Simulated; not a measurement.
Species: C8H6F2Si, SMILES `F[Si]1(F)C=Cc2ccccc21` with one electron removed (charge 1, multiplicity 2).

Task: Give a relaxed geometry from PBE0-D3(BJ)/def2-SVP.

Result: the end point of this relaxation (outside a Z-matrix the atoms follow the SMILES, hydrogens last).
Cartesian coordinates (Å) in one orientation:
```xyz
17

F     -2.243    -1.754     1.824
Si    -1.875    -1.247     0.358
F     -2.342    -2.334    -0.710
C     -2.497     0.483    -0.013
C     -1.405     1.303    -0.243
C     -0.108     0.701    -0.156
C      1.101     1.415    -0.365
C      2.299     0.740    -0.258
C      2.310    -0.638     0.055
C      1.115    -1.362     0.266
C     -0.092    -0.710     0.165
H     -3.518     0.872    -0.062
H     -1.501     2.368    -0.482
H      1.072     2.480    -0.607
H      3.245     1.264    -0.414
H      3.270    -1.156     0.136
H      1.169    -2.426     0.507
```
